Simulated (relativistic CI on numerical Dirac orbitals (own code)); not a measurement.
# Inner-shell lines of Cn XCV

Calculated at this level of theory: Dirac-Coulomb-Breit CI, orbitals from a KLI potential per configuration, QED by a radiative potential, unscaled Slater integrals (own radial code, finite nucleus).

CI space (outside the closed core 1s2 2s2 3s2 3p6): 2p⁶, 2p⁵3d, 2p⁵4s, 2p⁵4d. Levels of other configurations are missing.

The table holds the strongest lines. The upper levels have an inner-shell vacancy. Auger decay, open to those above the ionisation limit, is not computed, and radiative decays to configurations outside the model are missing too. Absolute energies can be off by a few tenths of a per cent, so close lines can change order. LS names give the leading component, which can be well under half, for lower levels too. Brackets number the levels in order of energy.

| λ (Å) | Upper | Lower | A (s⁻¹) | gA (s⁻¹) |
| --- | --- | --- | --- | --- |
| 0.5797 | 2p⁵3d ³P°1 [4] | 2p⁶ ¹S0 [1] | 1.15e+15 | 3.46e+15 |
| 0.564014 | 2p⁵3d ¹P°1 [9] | 2p⁶ ¹S0 [1] | 1.43e+16 | 4.29e+16 |
| 0.463744 | 2p⁵4s ¹P°1 [11] | 2p⁶ ¹S0 [1] | 4.13e+14 | 1.24e+15 |
| 0.43913 | 2p⁵4d ³P°1 [14] | 2p⁶ ¹S0 [1] | 3.64e+14 | 1.09e+15 |
| 0.435479 | 2p⁵4d ¹P°1 [19] | 2p⁶ ¹S0 [1] | 4.78e+15 | 1.43e+16 |
| 0.38434 | 2p⁵3d ³D°1 [21] | 2p⁶ ¹S0 [1] | 1.02e+16 | 3.06e+16 |
| 0.329866 | 2p⁵4s ³P°1 [24] | 2p⁶ ¹S0 [1] | 1.13e+14 | 3.40e+14 |
| 0.317099 | 2p⁵4d ³D°1 [27] | 2p⁶ ¹S0 [1] | 3.95e+15 | 1.19e+16 |

Time and hardware: the calculation behind this needed 0.27 s of wall time on one thread (processor not recorded).
